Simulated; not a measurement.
Values are calculated unless marked as measured or tabulated.
At XXXI, 55 electrons, occupied as [Kr] 4d10 4f9.

Level of theory: scalar-relativistic Kohn-Sham, BLYP, spin-polarised, spherical densities, finite nucleus; open shells are filled with parallel spins first (spin-orbit coupling, left out, can overturn this in heavy ions); Fermi nuclear charge, rms radius 5.5391 fm (a radial shooting solver on a logarithmic mesh with Libxc functionals).

Energy parts (eV):
total: -610169.96
kinetic: 698113.61
electron-nucleus: -1474030.86
Hartree: 175927.22
exchange-correlation: -10179.93

Orbitals (lengths in bohr, moments of r in powers of bohr; r(max) is where P^2 peaks):
orbital  occ.  eigenvalue (eV)  <1/r>      <r^2>    r(max)      <r>
1s up       1        -96852.95  107.2  0.0003253  0.009302  0.01529
1s down     1        -96852.97  107.2  0.0003253  0.009302  0.01529
2s up       1        -18361.76  25.21   0.004909   0.05433  0.06430
2s down     1        -18361.53  25.22   0.004909   0.05433  0.06430
2p up       3        -15770.82  21.86   0.004234   0.04554  0.05881
2p down     3        -15770.63  21.86   0.004234   0.04554  0.05881
3s up       1        -5210.418  9.354    0.03139    0.1532   0.1656
3s down     1        -5204.455  9.363    0.03135    0.1531   0.1655
3p up       3        -4474.199  8.392    0.03276    0.1540   0.1681
3p down     3        -4468.048  8.401    0.03271    0.1539   0.1679
3d up       5        -3758.141  7.851    0.02712    0.1255   0.1524
3d down     5        -3753.413  7.859    0.02706    0.1254   0.1522
4s up       1        -1913.995  4.165     0.1413    0.3390   0.3543
4s down     1        -1905.019  4.158     0.1416    0.3392   0.3546
4p up       3        -1664.147  3.761     0.1590    0.3569   0.3747
4p down     3        -1655.676  3.753     0.1594    0.3571   0.3752
4d up       5        -1389.808  3.446     0.1685    0.3578   0.3835
4d down     5        -1381.443  3.438     0.1692    0.3581   0.3843
4f up       7        -1097.881  3.160     0.1583    0.3083   0.3708
4f down     2        -1088.512  3.153     0.1595    0.3090   0.3720

The highest occupied level is 4f down at -1088.5 eV. Summed over all electrons, <r^2> = 4.920 bohr^2, which gives a Langevin (diamagnetic) susceptibility term of -3.9 x 10^-6 cm^3/mol.

Timing: the calculation behind this needed 0.21 s on one thread (processor not recorded).
